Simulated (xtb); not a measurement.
Intended: AlI₂ (SMILES [I][Al+][I]), charge +1, singlet, geometry from GFN2-xTB (such geometries of metal compounds can be far from the true shape), GFN2-xTB in xtb 6.7.1.

The xtb input:
```
$ xtb mol.xyz --gfn 2 --chrg 1 --uhf 0 --iterations 3 --json

# file mol.xyz
3

Al     0.00000000     0.00000000     0.00000000
I     -0.00000000    -0.00000000    -2.47377043
I      0.00000000     0.00000000     2.47377043
```

What the program printed (banner, timings and long lists left out):

```
          :  -> wf. convergence          0.1000000E-03 e    :
          :  Broyden damping             0.4000000          :
          :  net charge                          1          :
          :  unpaired electrons                  0          :
          ...................................................

 iter      E             dE          RMSdq      gap      omega  full diag
   1     -8.1253135 -0.812531E+01  0.347E+01    4.00       0.0  T
   2     -8.0953308  0.299827E-01  0.564E+01    1.91       1.0  T
   3     -3.6273301  0.446800E+01  0.931E+01    1.95       1.0  T

   *** convergence criteria cannot be satisfied within 3 iterations ***

         #    Occupation            Energy/Eh            Energy/eV
      -------------------------------------------------------------
         1        2.0000           -0.9575302             -26.0557
         2        2.0000           -0.9319598             -25.3599
         3        2.0000           -0.8466652             -23.0389
         4        2.0000           -0.7005159             -19.0620
         5        2.0000           -0.7005159             -19.0620
         6        2.0000           -0.6893512             -18.7582
         7        2.0000           -0.6849664             -18.6389
         8        2.0000           -0.6849664             -18.6389 (HOMO)
ERROR STOP

Error termination. Backtrace:
         9                         -0.6132354             -16.6870 (LUMO)
        10                         -0.6132354             -16.6870
        11                         -0.6115874             -16.6421
        12                         -0.5725975             -15.5812
        13                         -0.5725975             -15.5812
       ...                                ...                  ...
        27                          2.3855796              64.9149
      -------------------------------------------------------------
                  HL-Gap            0.0717309 Eh            1.9519 eV
             Fermi-level           -0.6491009 Eh          -17.6629 eV

########################################################################
[ERROR] Program stopped due to fatal error
-3- Single point calculation terminated
-2- xtb_calculator_singlepoint: Electronic structure method terminated
-1- scf: Self consistent charge iterator did not converge
########################################################################

abnormal termination of xtb
```

Q: Why isn't this the intended calculation, and what should change?

A: --iterations 3 is too few SCF cycles. The run doesn't converge: `-1- scf: Self consistent charge iterator did not converge`. Mend: leave the default.
```diff
-$ xtb mol.xyz --gfn 2 --chrg 1 --uhf 0 --iterations 3 --json
+$ xtb mol.xyz --gfn 2 --chrg 1 --uhf 0 --json
```
The mended run converges to -8.32149 Eh.
